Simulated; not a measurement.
Cr4+, 20 electrons, occupied as [Ar] 3d2 (the NIST ground configuration). All-electron calculation, scalar-relativistic Kohn-Sham, exchange-only LDA, spin-unpolarised, spherical densities, finite nucleus; Fermi nuclear charge, rms radius 3.6452 fm. Program: a radial shooting solver on a logarithmic mesh with Libxc functionals.

Normalised radial functions P(r) = r R(r), r in bohr:

r             2p       3p
0.002666  0.0033   0.0013
0.003362  0.0051   0.0020
0.004274  0.0080   0.0031
0.005434  0.0126   0.0048
0.006853  0.0195   0.0075
0.008711  0.0305   0.0117
0.01107   0.0474   0.0181
0.01397   0.0724   0.0277
0.01775   0.1111   0.0424
0.02257   0.1686   0.0644
0.02869   0.2524   0.0962
0.03618   0.3666   0.1394
0.046     0.5274   0.1998
0.05848   0.7375   0.2777
0.07375   0.9863   0.3675
0.09375   1.2764   0.4667
0.1192    1.5654   0.5533
0.1503    1.7911   0.5955
0.1911    1.9020   0.5568
0.2429    1.8312   0.3963
0.3063    1.5758   0.1104
0.3894    1.1687  -0.2910
0.495     0.7252  -0.7122
0.6243    0.3714  -1.0194
0.7936    0.1427  -1.1284
1.009     0.0394  -1.0014
1.272     0.0077  -0.7277
1.617     0.0009  -0.4156
2.056     0.0001  -0.1803
2.593     0.0000  -0.0584
3.297     0.0000  -0.0121

2p: eigenvalue -620.97 eV, 0 radial nodes, <r> = 0.260 bohr, 90 % of the charge inside 0.427 bohr. 3p: eigenvalue -101.55 eV, 1 radial node at r = 0.329 bohr, <r> = 0.919 bohr, 90 % of the charge inside 1.40 bohr.

Cost: the calculation behind this took 0.08 s on one thread (processor not recorded).
